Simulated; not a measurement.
Pb12+, 70 electrons, occupied as [Xe] 4f14 5d2 (the NIST ground configuration).

Method: scalar-relativistic Kohn-Sham, HCTH/407, spin-polarised, spherical densities, finite nucleus; open shells are filled with parallel spins first (spin-orbit coupling, left out, can overturn this in heavy ions); Fermi nuclear charge, rms radius 5.5012 fm; computed with a radial shooting solver on a logarithmic mesh with Libxc functionals.

Energy parts (eV):
| part | energy |
|---|---|
| total | -567215.85 |
| kinetic | 640675.69 |
| electron-nucleus | -1400179.38 |
| Hartree | 202903.33 |
| exchange-correlation | -10615.48 |

Orbitals (lengths in bohr, moments of r in powers of bohr; <r^-3> diverges for s and p1/2; r(90%) holds 90 % of the orbital's charge):
[
 {"orbital": "1s up", "occ.": "1", "eigenvalue (eV)": "-88276.18", "<r^2>": "0.0003577", "<r^-3>": "-", "r(90%)": "0.0294"},
 {"orbital": "1s down", "occ.": "1", "eigenvalue (eV)": "-88276.18", "<r^2>": "0.0003577", "<r^-3>": "-", "r(90%)": "0.0294"},
 {"orbital": "2s up", "occ.": "1", "eigenvalue (eV)": "-15987.84", "<r^2>": "0.005423", "<r^-3>": "-", "r(90%)": "0.105"},
 {"orbital": "2s down", "occ.": "1", "eigenvalue (eV)": "-15987.50", "<r^2>": "0.005423", "<r^-3>": "-", "r(90%)": "0.105"},
 {"orbital": "2p up", "occ.": "3", "eigenvalue (eV)": "-13758.00", "<r^2>": "0.004616", "<r^-3>": "29550", "r(90%)": "0.100"},
 {"orbital": "2p down", "occ.": "3", "eigenvalue (eV)": "-13757.71", "<r^2>": "0.004616", "<r^-3>": "29550", "r(90%)": "0.100"},
 {"orbital": "3s up", "occ.": "1", "eigenvalue (eV)": "-4008.230", "<r^2>": "0.03485", "<r^-3>": "-", "r(90%)": "0.256"},
 {"orbital": "3s down", "occ.": "1", "eigenvalue (eV)": "-4008.059", "<r^2>": "0.03485", "<r^-3>": "-", "r(90%)": "0.256"},
 {"orbital": "3p up", "occ.": "3", "eigenvalue (eV)": "-3368.198", "<r^2>": "0.03608", "<r^-3>": "6865", "r(90%)": "0.264"},
 {"orbital": "3p down", "occ.": "3", "eigenvalue (eV)": "-3368.013", "<r^2>": "0.03607", "<r^-3>": "6865", "r(90%)": "0.264"},
 {"orbital": "3d up", "occ.": "5", "eigenvalue (eV)": "-2714.299", "<r^2>": "0.02985", "<r^-3>": "835.3", "r(90%)": "0.247"},
 {"orbital": "3d down", "occ.": "5", "eigenvalue (eV)": "-2714.027", "<r^2>": "0.02985", "<r^-3>": "835.2", "r(90%)": "0.247"},
 {"orbital": "4s up", "occ.": "1", "eigenvalue (eV)": "-1077.101", "<r^2>": "0.1661", "<r^-3>": "-", "r(90%)": "0.549"},
 {"orbital": "4s down", "occ.": "1", "eigenvalue (eV)": "-1076.794", "<r^2>": "0.1661", "<r^-3>": "-", "r(90%)": "0.549"},
 {"orbital": "4p up", "occ.": "3", "eigenvalue (eV)": "-866.7213", "<r^2>": "0.1899", "<r^-3>": "1697", "r(90%)": "0.592"},
 {"orbital": "4p down", "occ.": "3", "eigenvalue (eV)": "-866.4311", "<r^2>": "0.1899", "<r^-3>": "1696", "r(90%)": "0.592"},
 {"orbital": "4d up", "occ.": "5", "eigenvalue (eV)": "-622.8371", "<r^2>": "0.2121", "<r^-3>": "183.0", "r(90%)": "0.638"},
 {"orbital": "4d down", "occ.": "5", "eigenvalue (eV)": "-622.4871", "<r^2>": "0.2118", "<r^-3>": "183.1", "r(90%)": "0.637"},
 {"orbital": "5s up", "occ.": "1", "eigenvalue (eV)": "-353.5964", "<r^2>": "0.7526", "<r^-3>": "-", "r(90%)": "1.16"},
 {"orbital": "4f up", "occ.": "7", "eigenvalue (eV)": "-352.7947", "<r^2>": "0.2371", "<r^-3>": "37.61", "r(90%)": "0.706"},
 {"orbital": "4f down", "occ.": "7", "eigenvalue (eV)": "-352.3226", "<r^2>": "0.2360", "<r^-3>": "37.69", "r(90%)": "0.703"},
 {"orbital": "5s down", "occ.": "1", "eigenvalue (eV)": "-351.2457", "<r^2>": "0.7485", "<r^-3>": "-", "r(90%)": "1.15"},
 {"orbital": "5p up", "occ.": "3", "eigenvalue (eV)": "-290.5248", "<r^2>": "0.9232", "<r^-3>": "371.0", "r(90%)": "1.29"},
 {"orbital": "5p down", "occ.": "3", "eigenvalue (eV)": "-287.7526", "<r^2>": "0.9221", "<r^-3>": "374.9", "r(90%)": "1.29"},
 {"orbital": "5d up", "occ.": "2", "eigenvalue (eV)": "-214.5660", "<r^2>": "1.236", "<r^-3>": "34.60", "r(90%)": "1.50"},
 {"orbital": "5d down", "occ.": "0", "eigenvalue (eV)": "-211.7674", "<r^2>": "1.253", "<r^-3>": "34.44", "r(90%)": "1.52"},
 {"orbital": "6s down", "occ.": "0", "eigenvalue (eV)": "-166.8676", "<r^2>": "2.659", "<r^-3>": "-", "r(90%)": "2.13"},
 {"orbital": "6s up", "occ.": "0", "eigenvalue (eV)": "-166.6941", "<r^2>": "2.690", "<r^-3>": "-", "r(90%)": "2.16"},
 {"orbital": "6p down", "occ.": "0", "eigenvalue (eV)": "-143.7143", "<r^2>": "3.165", "<r^-3>": "125.7", "r(90%)": "2.32"},
 {"orbital": "6p up", "occ.": "0", "eigenvalue (eV)": "-143.6646", "<r^2>": "3.332", "<r^-3>": "120.8", "r(90%)": "2.41"},
 {"orbital": "5f up", "occ.": "0", "eigenvalue (eV)": "-139.7972", "<r^2>": "2.024", "<r^-3>": "5.495", "r(90%)": "1.95"},
 {"orbital": "5f down", "occ.": "0", "eigenvalue (eV)": "-138.1386", "<r^2>": "2.056", "<r^-3>": "5.235", "r(90%)": "1.95"},
 {"orbital": "6d up", "occ.": "0", "eigenvalue (eV)": "-115.1288", "<r^2>": "4.517", "<r^-3>": "11.59", "r(90%)": "2.80"}
]

The highest occupied level is 5d up at -214.57 eV. The density falls to 0.001 e/bohr^3 at r = 2.18 bohr. Summed over all electrons, <r^2> = 17.04 bohr^2, which gives a Langevin (diamagnetic) susceptibility term of -13.5 x 10^-6 cm^3/mol. The electron density at the nucleus is 2.953e+06 e/bohr^3 (large components only). For comparison, the ionisation energy in NIST's Atomic Spectra Database is 224 eV (theoretical). In exact Kohn-Sham theory the highest level is minus the ionisation energy, but local and semilocal functionals leave it too shallow, through self-interaction and a potential that decays too fast; potentials with the right tail come closer.

Cost: the calculation behind this took 0.33 s of wall time on one thread (processor not recorded).
